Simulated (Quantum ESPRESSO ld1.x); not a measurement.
The numbers below are computed, except where a source is named.
Md2+, configuration [Hg] 5f14 6p5 (not the ground configuration). Level of theory: scalar-relativistic Kohn-Sham, LDA (Slater exchange, Perdew-Wang correlation), spin-polarised, spherical densities, point nucleus; open shells are filled with parallel spins first (ld1.x of Quantum ESPRESSO 7.5).

X-ray form factor f0, the Fourier transform of the density (f0(0) = 99):

sin(theta)/lambda (1/angstrom)  f0 (electrons)
0.05                                    98.060
0.1                                     95.410
0.15                                    91.488
0.2                                     86.830
0.25                                    81.914
0.3                                     77.083
0.4                                     68.357
0.5                                     61.135
0.6                                     55.215
0.8                                     46.159
1                                       39.572
1.25                                    33.355
1.5                                     28.341
2                                       20.621

The calculation behind this took 1.2 s of wall time on one thread (processor not recorded).
